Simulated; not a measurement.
All-electron atom: the californium ion Cf2+ in [Rn] 5f9.5 7s0.5 (fractional occupations, a model configuration). All-electron calculation, Dirac Kohn-Sham, PBE, spin-unpolarised, spherical densities, finite nucleus; open shells fill j = l - 1/2 first; Fermi nuclear charge, rms radius 5.84 fm (estimated from 0.836 A^(1/3) + 0.57 fm). Program: a radial shooting solver on a logarithmic mesh with Libxc functionals.

Radial electron density D(r) = 4 pi r^2 rho(r):

```
   r/bohr * D(r) (the largest magnitude, 192, reaches the edge; | marks zero)
0.0005137 |   *
0.0006029 |    *
0.0007019 |     *
0.0008236 |      *
0.0009665 |        *
 0.001125 |          *
  0.00132 |            *
  0.00155 |               *
 0.001804 |                 *
 0.002117 |                     *
 0.002484 |                        *
 0.002892 |                            *
 0.003394 |                                *
 0.003951 |                                   *
 0.004637 |                                       *
 0.005441 |                                         *
 0.006334 |                                           *
 0.007433 |                                            *
 0.008723 |                                            *
  0.01016 |                                           *
  0.01192 |                                         *
  0.01398 |                                       *
  0.01628 |                                      *
  0.01911 |                                       *
  0.02242 |                                          *
   0.0261 |                                              *
  0.03063 |                                                   *
  0.03594 |                                                      *
  0.04185 |                                                      *
  0.04911 |                                                  *
  0.05763 |                                              *
  0.06709 |                                            *
  0.07873 |                                              *
  0.09165 |                                                   *
   0.1076 |                                                      *
   0.1262 |                                                  *
   0.1469 |                                          *
   0.1724 |                                   *
   0.2023 |                                  *
   0.2356 |                                      *
   0.2764 |                                       *
   0.3244 |                                 *
   0.3777 |                        *
   0.4432 |                *
   0.5201 |             *
   0.6055 |             *
   0.7105 |           *
   0.8338 |         *
   0.9707 |       *
    1.139 |     *
    1.337 |   *
    1.556 |  *
    1.826 | *
    2.126 |*
    2.495 |*
    2.928 *
    3.408 *
        4 *
    4.694 *
    5.464 *
    6.412 *
    7.525 *
     8.76 *
```

D(r) has 4 maxima, at r = 0.00780, 0.0383, 0.108, 0.263 bohr, and minima at 0.0165, 0.0676, 0.190 bohr, inside which lie 2.12, 10.84, 30.31 electrons.

Time and hardware: the run behind this took 0.24 s (wall time) on one thread (processor not recorded).
